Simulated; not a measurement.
The same isomerisation along the group Ti, Zr, Hf.

Isolated molecules relaxed with PBE0-D4/def2-TZVP; ΔE leaves out vibrations. CCSD(T)/CBS adds triple-zeta CCSD(T) − MP2 to the extrapolated MP2 energy (def2 sets, frozen cores). DFT in def2-TZVPP. def2 core potentials past Kr. For Hf, Ti, Zr outer-core shells are correlated without core-valence functions, which leaves a few kJ/mol of doubt a bond. Scalar relativity is left out up to krypton. Each species was taken in one conformer, which may not be the lowest. Close contacts that the SMILES don't draw, and that count in the energies: H···Zr 2.69 Å in `CC[N](C)[Zr]([F])([F])[N](C)CC`.

| reaction | CCSD(T)/CBS(def2) (kJ/mol) |
| --- | --- |
| `CC(C)[NH][Ti]([F])([F])[NH]C(C)C` → `CC[N](C)[Ti]([F])([F])[N](C)CC` | 69 |
| `CC(C)[NH][Zr]([F])([F])[NH]C(C)C` → `CC[N](C)[Zr]([F])([F])[N](C)CC` | ? |
| `CC(C)[NH][Hf]([F])([F])[NH]C(C)C` → `CC[N](C)[Hf]([F])([F])[N](C)CC` | 77 |

Task: Fill in the missing values. (Estimate.)

Result: The calculation gave: `CC(C)[NH][Zr]([F])([F])[NH]C(C)C` → `CC[N](C)[Zr]([F])([F])[N](C)CC`: +77.8 kJ/mol.

Largest T1 diagnostic: 0.020, for `CC[N](C)[Ti]([F])([F])[N](C)CC`.

Wall-clock times of runs on species here (27 atoms): PBE0-D4/def2-TZVPP single point (6 runs), 2 to 22 s each; PBE0-D4/def2-TZVP relaxation (6 runs), 24 to 63 s each; CCSD(T)/def2-TZVPP single point (6 runs), 82 s to 2.1 min each. They ran on one NVIDIA H100 GPU, with 10 to 11 threads of AMD EPYC 7R13. The hosts were shared with other jobs. The program was a development build.
